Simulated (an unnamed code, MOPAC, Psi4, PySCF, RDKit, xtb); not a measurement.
Complex: H2O (SMILES O) (first 3 atoms) with C3H6O (SMILES CC(C)=O); geometry from B3LYP-D3(BJ)/def2-TZVP, rigid monomers moved along the line of their centres of mass till H2···O7 is 3.38 Å.
(charge 0, multiplicity 1):
```xyz
13

O     -0.717     0.585     0.451
H     -0.625    -0.067     1.168
H     -0.588     0.095    -0.366
C      0.703     0.974     4.980
C      0.542    -0.515     5.148
C      0.900    -1.092     6.495
O      0.139    -1.228     4.251
H      1.648     1.311     5.411
H      0.636     1.258     3.932
H     -0.095     1.475     5.537
H      0.596    -2.134     6.553
H      1.981    -1.020     6.641
H      0.434    -0.516     7.297
```

```
level                              interaction energy (kJ/mol)
---------------------------------  ---------------------------
MMFF94                                                    -8.4
UFF                                                       -1.3
GFN-FF                                                    -9.8
AM1                                                       -4.1
PM3                                                       -4.2
PM6                                                       -6.7
PM7                                                      -10.4
GFN1-xTB                                                  -6.3
GFN2-xTB                                                  -8.3
HF/STO-3G (no counterpoise)                               -3.4
HF/3-21G (no counterpoise)                                -8.8
HF/6-31G*                                                 -8.0
HF/6-31G* (no counterpoise)                               -9.2
HF/aug-cc-pVDZ                                            -8.1
PBE/def2-TZVPPD                                           -7.7
PBE-D3(BJ)/def2-TZVPPD                                    -8.7
PBE-D4/def2-TZVPPD                                        -8.5
BP86/6-31G* (no counterpoise)                             -7.6
r2SCAN/def2-TZVPPD                                        -7.7
r2SCAN-D3(BJ)/def2-TZVPPD                                 -8.3
r2SCAN-D4/def2-TZVPPD                                     -8.3
B3LYP/6-31G*                                              -6.8
B3LYP/6-31G* (no counterpoise)                            -8.5
B3LYP/6-311+G** (no counterpoise)                         -8.0
B3LYP/def2-TZVPPD                                         -6.9
B3LYP-D3(BJ)/def2-TZVPPD                                  -8.2
B3LYP-D4/def2-TZVPPD                                      -8.0
PBE0/def2-TZVPPD                                          -7.7
PBE0-D3(BJ)/def2-TZVPPD                                   -8.7
PBE0-D4/def2-TZVPPD                                       -8.6
M06-2X/6-31G* (no counterpoise)                           -9.2
wB97X-V/def2-TZVPPD                                       -8.4
wB97M-V/def2-TZVPPD                                       -8.3
MP2/6-31G*                                                -7.4
MP2/6-31G* (no counterpoise)                              -9.2
MP2/aug-cc-pVDZ                                           -7.9
SCS-MP2/aug-cc-pVDZ                                       -7.6
CCSD/aug-cc-pVDZ                                          -7.9
CCSD(T)/aug-cc-pVDZ                                       -8.0
SAPT0/jun-cc-pV(D+d)Z                                     -9.4
```

The rows run from -10.4 (PM7) to -1.3 kJ/mol (UFF). In aug-cc-pVDZ the value moves HF -8.1, MP2 -7.9, CCSD -7.9, CCSD(T) -8.0, a shift of 0.1 from HF to CCSD(T). The dispersion term adds -1.0 in PBE-D3(BJ), -0.9 in PBE-D4, -0.6 in r2SCAN-D3(BJ). The 6 functionals in def2-TZVPPD without D3 or D4 span 1.5, from wB97X-V to B3LYP.

Counterpoise-corrected where a basis set is named; no monomer relaxation. Rows marked so take none. RDKit's UFF carries no charges.

Frozen-core correlation. Rows in 3-21G, 6-311+G**, 6-31G*, STO-3G carry no dispersion term and start afresh at each structure (6-31G* with six Cartesian d functions). MP2/6-31G* freezes PySCF's default core. The state that AM1, PM3, PM6, PM7 reach isn't checked; PM7 holds dispersion and hydrogen-bond terms.

Codes used: unnamed code (Gaussian orbitals); MOPAC for AM1, PM3, PM6, PM7 (differences of heats of formation); Psi4 for SAPT; PySCF for 3-21G rows, 6-311+G** rows, 6-31G* rows, STO-3G rows, the dispersion terms; RDKit for the force fields; xtb for the GFN methods. Each number belongs to the level named beside it.

The unnamed code is a quantum-chemistry and plane-wave program.
